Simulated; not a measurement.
Reactions of CH7NOSi2, SMILES `C=N[SiH2][SiH2]O`.

Calculated with an electronic-structure code (gas phase, PBE0-D4/def2-TZVP geometries, no zero-point term in ΔE). CBS: MP2 limit from def2 TZ/QZ plus the TZ coupled-cluster correction, frozen cores. This one scheme is used for every species. Each species was taken in one conformer, which may not be the lowest.

Problem. Order these by ΔE at CCSD(T)/CBS, lowest first. (Estimate.)
A. `C=N[SiH2][SiH2]O` + `N[SiH3]` → `C=N[SiH2]N[SiH3]` + silanol
B. `C=N[SiH2][SiH2]O` + H₂S → `C=N[SiH2]S` + silanol
C. `C=N[SiH2][SiH2]O` + H₂S → `O[SiH2][SiH2]S` + `C=N`
D. `C=N[SiH2][SiH2]O` + HCl → `O[SiH2][SiH2]Cl` + `C=N`

Solution. A (-0.81 eV), B (-0.72 eV), D (-0.62 eV), C (-0.27 eV).

Largest T1 diagnostic: 0.013, for `C=N[SiH2][SiH2]O`.

Wall times of runs on species here: PBE0-D4/def2-TZVP vibrational analysis (10 runs), 1.5 s to 3.5 min each. They ran on 2 to 4 threads of various Arm Neoverse and Intel Xeon processors (where recorded). Some shared hosts; development build.
